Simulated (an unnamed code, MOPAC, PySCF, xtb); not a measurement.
Dimer: GeH4 (SMILES [GeH4]) (first 5 atoms) with H4OSi (SMILES O[SiH3]); geometry from B3LYP-D3(BJ)/def2-TZVP, rigid monomers moved along the line of their centres of mass till Ge1···O6 is 4.53 Å.
(charge 0, multiplicity 1):
```xyz
11

Ge     0.39343    -0.39215     0.44314
H     -0.90285    -1.19268     0.62537
H      1.37108    -0.70008     1.58413
H      0.08432     1.11010     0.40105
H      1.04381    -0.80140    -0.89261
O     -1.18698     0.69197     4.54388
Si    -0.41357     0.57625     6.00217
H     -2.08890     1.01998     4.52276
H     -0.30293     1.89981     6.66309
H      0.92947     0.04713     5.69992
H     -1.12790    -0.34206     6.92265
```

Monomers are frozen at their geometry in the pair; levels with a basis set take the counterpoise correction. Rows marked so take none.

Frozen-core correlation. Filled d and f shells under p-block atoms count as core. Rows in 6-31G*, LANL2DZ carry no dispersion term and start afresh at each structure (6-31G* with six Cartesian d functions); the Pople sets are all-electron and without relativity. LANL2DZ brings its own core potentials from Na on. The state reached by PM6 isn't checked.

The values were computed with the unnamed code; MOPAC for PM6 (differences of heats of formation); PySCF for 6-31G* rows, LANL2DZ rows, the dispersion terms; xtb for the GFN methods. Values without a source in brackets are computed.

```json
[
 {"level": "GFN-FF", "interaction energy (kJ/mol)": "-1.8"},
 {"level": "PM6", "interaction energy (kJ/mol)": "10.9"},
 {"level": "PBE-D3(BJ)/def2-TZVPPD", "interaction energy (kJ/mol)": "-2.6"},
 {"level": "B3LYP/6-31G*", "interaction energy (kJ/mol)": "[?]"},
 {"level": "B3LYP/LANL2DZ (no counterpoise)", "interaction energy (kJ/mol)": "-1.6"},
 {"level": "PBE0-D3(BJ)/def2-TZVPPD", "interaction energy (kJ/mol)": "-2.6"},
 {"level": "MP2/def2-SVPD", "interaction energy (kJ/mol)": "-2.1"},
 {"level": "SCS-MP2/def2-SVPD", "interaction energy (kJ/mol)": "-1.8"},
 {"level": "SCS-MP2/def2-TZVPPD", "interaction energy (kJ/mol)": "-1.8"}
]
```

Task: Fill in the missing entries.

Result: 
- B3LYP/6-31G*, interaction energy (kJ/mol): -0.4
